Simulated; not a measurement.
Values are calculated unless marked as measured or tabulated.
Species: Pa IV. Configuration: [Rn] 5f1 7p1 (not the ground configuration). Level of theory: Dirac Kohn-Sham, PBE, spin-unpolarised, spherical densities, finite nucleus; open shells fill j = l - 1/2 first; Fermi nuclear charge, rms radius 5.6995 fm (a radial shooting solver on a logarithmic mesh with Libxc functionals).

Normalised radial functions P(r) = r R(r) (large component), r in bohr:

```
   r/bohr * 6s1/2 (the largest magnitude, 1, reaches the edge; | marks zero)
  0.00105                             | *
 0.001222                             | *
 0.001434                             | *
 0.001683                             | *
 0.001975                             |  *
 0.002318                             |  *
  0.00272                             |  *
 0.003192                             |  *
 0.003745                             |  *
 0.004395                             |  *
 0.005117                             |   *
 0.006005                             |  *
 0.007047                             |  *
 0.008269                             |  *
 0.009704                             |  *
  0.01139                             | *
  0.01336                             |*
  0.01568                             *
   0.0184                            *|
  0.02142                           * |
  0.02514                         *   |
   0.0295                        *    |
  0.03462                        *    |
  0.04063                        *    |
  0.04768                         *   |
  0.05596                           * |
  0.06566                             *
  0.07706                             |  *
  0.08971                             |     *
   0.1053                             |      *
   0.1235                             |      *
    0.145                             |   *
   0.1701                            *|
   0.1996                       *     |
   0.2343                   *         |
   0.2749                   *         |
   0.3226                       *     |
   0.3756                             |*
   0.4408                             |        *
   0.5173                             |              *
    0.607                             |             *
   0.7123                             |      *
   0.8359                          *  |
    0.981              *              |
    1.151     *                       |
    1.351  *                          |
    1.573    *                        |
    1.846         *                   |
    2.166               *             |
    2.542                     *       |
    2.983                         *   |
      3.5                            *|
    4.107                             *
     4.82                             *
    5.656                             *
    6.585                             *
    7.728                             *
    9.068                             *
    10.64                             *
    12.49                             *
```

6s1/2: eigenvalue -73.146 eV, 5 radial nodes at r = 0.0157, 0.0645, 0.166, 0.366, 0.797 bohr, <r> = 1.48 bohr, 90 % of the charge inside 2.10 bohr.

The calculation behind this took 0.22 s of wall time on one thread (processor not recorded).
